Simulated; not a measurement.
# Nudged elastic band run: B₉H₂N₉O

The input (input.yaml):

```yaml
crystal:
  lattice:
    - [7.53, 0.0, 0.0]
    - [-3.765, 6.521171, 0.0]
    - [0.0, 0.0, 12.0]
  atoms:
    - { symbol: B, position: [-0.00768072, -0.00212318, 0.06465609] }
    - { symbol: "N", position: [0.21457658, 0.10907202, 0.06474319] }
    - { symbol: B, position: [-0.00752131, 0.33130374, 0.06487618] }
    - { symbol: "N", position: [0.21462315, 0.44242316, 0.06473757] }
    - { symbol: B, position: [-0.00757464, 0.66474575, 0.06454405] }
    - { symbol: "N", position: [0.21456011, 0.77570372, 0.06430336] }
    - { symbol: B, position: [0.32491657, -0.00250936, 0.06555925] }
    - { symbol: "N", position: [0.54793647, 0.10908145, 0.06828583] }
    - { symbol: B, position: [0.32560359, 0.33130903, 0.06493853] }
    - { symbol: "N", position: [0.54796561, 0.44243051, 0.06515672] }
    - { symbol: B, position: [0.32570366, 0.6646322, 0.06482898] }
    - { symbol: "N", position: [0.54797045, 0.77574184, 0.06465754] }
    - { symbol: B, position: [0.65944924, -0.00241857, 0.06565845] }
    - { symbol: "N", position: [0.88131219, 0.10907419, 0.06467706] }
    - { symbol: B, position: [0.65945773, 0.33197481, 0.06559978] }
    - { symbol: "N", position: [0.88130173, 0.44244128, 0.06478846] }
    - { symbol: B, position: [0.65917598, 0.66479464, 0.06477579] }
    - { symbol: "N", position: [0.88127616, 0.77574302, 0.06453629] }
    - { symbol: O, position: [0.51186043, 0.05770157, 0.33149671] }
    - { symbol: H, position: [0.53313577, 0.0979176, 0.2531044] }
    - { symbol: H, position: [0.51877354, 0.17447757, 0.3699086] }
basis:
  ecutwfc: 420.0
kpoints:
  mp_grid: { grid: [2, 2, 1] }
hamiltonian:
  xc: pbesol
scf:
  occupations: { method: gaussian, width: 0.05 }
  lower_state_search: "off"
neb:
  images: 5
  f_tol: 0.05
  initial_path: idpp
  max_iterations: 47
  final_atoms:
    - { symbol: B, position: [0.02285036, 0.00199801, 0.07025289] }
    - { symbol: "N", position: [0.24101285, 0.11355189, 0.08085295] }
    - { symbol: B, position: [0.02165854, 0.335232, 0.06526987] }
    - { symbol: "N", position: [0.24268385, 0.44574839, 0.06508087] }
    - { symbol: B, position: [0.0237896, 0.66988839, 0.06976143] }
    - { symbol: "N", position: [0.24207469, 0.77750496, 0.07778316] }
    - { symbol: B, position: [0.33821001, -0.00660972, 0.12546109] }
    - { symbol: "N", position: [0.58527912, 0.11642825, 0.10687376] }
    - { symbol: B, position: [0.35147803, 0.33201716, 0.07265104] }
    - { symbol: "N", position: [0.57638416, 0.44529242, 0.07282387] }
    - { symbol: B, position: [0.35150217, 0.6687715, 0.07171481] }
    - { symbol: "N", position: [0.57656042, 0.77938901, 0.07224026] }
    - { symbol: B, position: [0.6916738, -0.00185442, 0.07624908] }
    - { symbol: "N", position: [0.90968936, 0.11219631, 0.06516257] }
    - { symbol: B, position: [0.69174976, 0.34171179, 0.07659167] }
    - { symbol: "N", position: [0.90969128, 0.44612774, 0.06509767] }
    - { symbol: B, position: [0.68860397, 0.66846912, 0.06993949] }
    - { symbol: "N", position: [0.90962612, 0.779007, 0.0707969] }
    - { symbol: O, position: [0.33122348, -0.01555386, 0.24880751] }
    - { symbol: H, position: [0.60662891, 0.12756224, 0.19370304] }
    - { symbol: H, position: [0.25846354, 0.0494701, 0.27871935] }
  order_check: true
```

Run as:

```bash
$ dft run input.yaml --threads 1 --pin off --max-ram 3072MiB --backend cpu --events-out ev --progress --plain --runs-dir out
```

Output, in part (warnings, iteration lines):

```
NEB end point (image 0): max|allowed force component| = 2.774e-2 eV/Å (the criterion of neb.relax_end_points is 1.000e-2)
NEB end point (image 6): max|allowed force component| = 6.001e-3 eV/Å (the criterion of neb.relax_end_points is 1.000e-2)
NEB iter   1: max|band force component| = 3.575e0 eV/Å  barrier→ = 2.6812 eV  barrier← = 1.5698 eV  Δτ_max = 0.2000 Å  (55 SCF iters)
NEB iter   2: max|band force component| = 2.664e0 eV/Å  barrier→ = 1.6537 eV  barrier← = 0.5423 eV  Δτ_max = 0.2000 Å  (42 SCF iters)
NEB iter   3: max|band force component| = 4.653e0 eV/Å  barrier→ = 1.3149 eV  barrier← = 0.2035 eV  Δτ_max = 0.1001 Å  (40 SCF iters)
NEB iter   4: max|band force component| = 1.689e0 eV/Å  barrier→ = 1.2487 eV  barrier← = 0.1373 eV  Δτ_max = 0.1973 Å  (39 SCF iters)
NEB iter   5: max|band force component| = 8.720e-1 eV/Å  barrier→ = 1.2404 eV  barrier← = 0.1290 eV  Δτ_max = 0.1961 Å  (37 SCF iters)
NEB iter   6: max|band force component| = 1.197e0 eV/Å  barrier→ = 1.2372 eV  barrier← = 0.1258 eV  Δτ_max = 0.0978 Å  (37 SCF iters)
NEB iter   7: max|band force component| = 2.925e-1 eV/Å  barrier→ = 1.2320 eV  barrier← = 0.1206 eV  CI = image 5  Δτ_max = 0.0991 Å  (33 SCF iters)
NEB iter   8: max|band force component| = 2.938e-1 eV/Å  barrier→ = 1.2578 eV  barrier← = 0.1464 eV  CI = image 5  Δτ_max = 0.0494 Å  (32 SCF iters)
NEB iter   9: max|band force component| = 2.152e-1 eV/Å  barrier→ = 1.2584 eV  barrier← = 0.1470 eV  CI = image 5  Δτ_max = 0.0369 Å  (32 SCF iters)
NEB iter  10: max|band force component| = 7.958e-2 eV/Å  barrier→ = 1.2575 eV  barrier← = 0.1461 eV  CI = image 5  Δτ_max = 0.0232 Å  (28 SCF iters)
NEB iter  11: max|band force component| = 4.784e-2 eV/Å  barrier→ = 1.2571 eV  barrier← = 0.1457 eV  CI = image 5  CI's point: of a kind that is not told: the force calls were inconclusive, a negative curvature could not be distinguished from the path's own, the only one lies far off the path, or fixed occupations may fill a level only in part  Δτ_max = 0.0000 Å  (319 SCF iters)
```

It converged. By the program's own check the climbing image is of a kind that is not told: the force calls were inconclusive, a negative curvature could not be distinguished from the path's own, the only one lies far off the path, or fixed occupations may fill a level only in part (lowest curvatures found: -3.37 and 0.52 eV/Å²). Limits of this set-up: slab without dipole correction, no dispersion correction for a molecule that may bind weakly.

Final band (atoms are numbered from 1 in the order of the input):

| image | path coordinate (Å) | energy (eV) | O19–H20 (Å) | B7–O19 (Å) | N8–H20 (Å) |
| --- | --- | --- | --- | --- | --- |
| 0 | 0.00 | 0.00 | 0.98 | 3.43 | 2.22 |
| 1 | 0.66 | 0.00 | 0.98 | 3.29 | 2.25 |
| 2 | 1.32 | 0.01 | 0.98 | 3.18 | 2.27 |
| 3 | 1.99 | 0.05 | 0.98 | 2.85 | 2.17 |
| 4 | 2.65 | 0.39 | 1.00 | 2.16 | 1.81 |
| 5 | 3.31 | 1.26 | 1.36 | 1.60 | 1.20 |
| 6 | 3.92 | 1.11 | 1.91 | 1.48 | 1.05 |

The run took 13 min on 1 thread of Arm Neoverse V1 (shared host), peak memory 1.1 GiB.
